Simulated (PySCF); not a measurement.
# Electron correlation in Ac (actinium, neutral)

[Rn] 6d1 7s2, 2D determinant. All numbers are calculated (PySCF 2.14, scalar relativity by spin-free X2C-1e, in cc-pVDZ-X2C (9s8p6d4f1g, 100 functions)). Frozen: [Kr] 4d10 4f14; 29 electrons correlated.

```
  level  correlation energy (mhartree)
   CCSD                        -482.20
    (T)                         -15.12
CCSD(T)                        -497.32
```

Diagnostics: T1 = 0.032, D1 = 0.1802, largest double amplitude 0.072.

Spin-orbit coupling, absent here, splits the open shell strongly. T1 exceeds 0.03, a sign that the reference determinant is poor.

Cost of the coupled-cluster step: of the order of 3 core-minutes, for 29 correlated electrons.

This basis was not built for core-valence correlation, so the inner-shell part is incomplete.
